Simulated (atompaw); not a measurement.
## Scattering properties, PAW (atompaw) potential for Br

```
Element                 : bromine
Generator               : atompaw 4.2.0.5
Type                    : PAW
Functional              : PBE
Relativity              : scalar-relativistic
Frozen core             : [Ar]
Valence charge          : 17
Reference configuration : 3d10 4s2 4p5
Partial waves           : 4s (bound): rc 1.35 bohr; 4s channel at 0.05 Ry: rc 2.00 bohr; 4p (bound): rc 2.00 bohr; 4p channel at 3.6 Ry: rc 2.00 bohr; 3d (bound): rc 1.05 bohr; 3d channel at -4.4 Ry: rc 1.05 bohr
Local potential         : bessel scheme, radius 1.75 bohr
Core correction         : smooth core density matched at 1.55 bohr
Augmentation charge     : besselshape compensation charge, radius 1.80 bohr; PAW radius 2.00 bohr; waves and projectors: custom rrkj gramschmidtortho
```

The phase is arctan(r·u′/u) with u = r·R(r), unwrapped; energies in Ry, scanned from -7 to 5 Ry. A pole is an energy at which the radial function vanishes at the test radius. The pseudo phase is shifted by a multiple of π to meet the all-electron one at the reference energy, and phase errors are pseudo minus all-electron; the curves can meet again beyond the range given. Levels narrower than the energy grid can be missing from the lists of poles.

**Question.** For each channel, where are the poles, and over which energies does the pseudopotential scatter like the atom?

**Answer.**

```tsv
channel	radius (bohr)	reference energy (Ry)	poles, all-electron	poles, pseudo	unbroken range about the reference energy with phases within 0.05 rad	phase error 1 Ry above the reference energy (rad)
s	2.00	-1.48	0.29	0.29	the whole range	-0.000
p	2.00	-0.58	1.94	1.94	the whole range	-0.001
d	2.00	-4.90	-4.88, 4.74	-4.88	below 0.8	+0.000
```

Phases in the p channel:

| E (Ry) | all-electron | pseudo |
| --- | --- | --- |
| -7.00 | 1.361 | 1.359 |
| -6.76 | 1.356 | 1.354 |
| -6.52 | 1.351 | 1.349 |
| -6.28 | 1.346 | 1.344 |
| -6.04 | 1.340 | 1.338 |
| -5.80 | 1.334 | 1.332 |
| -5.56 | 1.327 | 1.325 |
| -5.32 | 1.319 | 1.317 |
| -5.08 | 1.311 | 1.309 |
| -4.84 | 1.302 | 1.300 |
| -4.60 | 1.292 | 1.290 |
| -4.36 | 1.281 | 1.279 |
| -4.12 | 1.268 | 1.266 |
| -3.88 | 1.254 | 1.251 |
| -3.64 | 1.237 | 1.235 |
| -3.40 | 1.217 | 1.215 |
| -3.16 | 1.195 | 1.193 |
| -2.92 | 1.167 | 1.165 |
| -2.68 | 1.134 | 1.132 |
| -2.44 | 1.092 | 1.090 |
| -2.20 | 1.038 | 1.036 |
| -1.96 | 0.965 | 0.963 |
| -1.72 | 0.865 | 0.863 |
| -1.48 | 0.720 | 0.718 |
| -1.24 | 0.502 | 0.500 |
| -1.00 | 0.179 | 0.178 |
| -0.76 | -0.232 | -0.233 |
| -0.52 | -0.622 | -0.622 |
| -0.28 | -0.908 | -0.908 |
| -0.04 | -1.099 | -1.099 |
| 0.20 | -1.227 | -1.228 |
| 0.44 | -1.318 | -1.318 |
| 0.68 | -1.384 | -1.385 |
| 0.92 | -1.436 | -1.437 |
| 1.16 | -1.477 | -1.478 |
| 1.40 | -1.511 | -1.512 |
| 1.64 | -1.540 | -1.540 |
| 1.88 | -1.565 | -1.565 |
| 2.12 | -1.587 | -1.588 |
| 2.36 | -1.608 | -1.608 |
| 2.60 | -1.627 | -1.627 |
| 2.84 | -1.645 | -1.645 |
| 3.08 | -1.662 | -1.662 |
| 3.32 | -1.679 | -1.679 |
| 3.56 | -1.696 | -1.696 |
| 3.80 | -1.714 | -1.714 |
| 4.04 | -1.732 | -1.732 |
| 4.28 | -1.751 | -1.751 |
| 4.52 | -1.772 | -1.772 |
| 4.76 | -1.794 | -1.796 |
| 5.00 | -1.819 | -1.822 |

Time and hardware: the atompaw run behind this took 7.2 s of wall time on one thread (processor not recorded).
